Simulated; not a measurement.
C$_{2}$HCl$_{2}$FZr (`C#[C][Zr]([F])([Cl])[Cl]`). Charge 0, multiplicity 1. Zr takes the def2 core potential.

```xyz
7

C     1.582    1.531   -0.442
C     0.739    0.695   -0.181
Zr   -0.751   -0.793    0.291
F    -0.219   -1.691    1.854
Cl   -0.888   -2.289   -1.486
Cl   -2.785    0.283    0.637
H     2.323    2.265   -0.672
```

Task: List the harmonic frequencies (cm⁻¹, unscaled) at PBE0-D4/def2-TZVP. (Estimate.)

Result: the program gave: 68, 75, 99, 130, 142, 200, 212, 399, 433, 465, 689, 748, 750, 2084, 3448.

Task: Is this a minimum?

Result: Yes, all 15 modes are real.

Task: Give the ideal-gas thermochemistry at 298.15 K and 1 bar (rigid rotor, harmonic oscillator; point group Cs, symmetry number 1).

Result: Zero-point energy 59.5 kJ/mol; H(298) − E = 84.9 kJ/mol; entropy 403.9 J/(mol·K), of which translation 175.3, rotation 124.2, vibration 104.4; G(298) − E = -35.5 kJ/mol. Modes under 100 cm⁻¹ are hindered rotations or soft bends, so the harmonic entropy is rough.

Task: Rotational constants (cm⁻¹)?

Result: 0.04375, 0.04287, 0.03182.

Wall times of runs on this molecule (7 atoms): PBE0-D4/def2-TZVP relaxation, 38 s; PBE0-D4/def2-TZVP vibrational analysis, 2.3 min. They ran on 4 threads of Arm Neoverse V1. The hosts were shared, so the times are rough. The program was a development build.
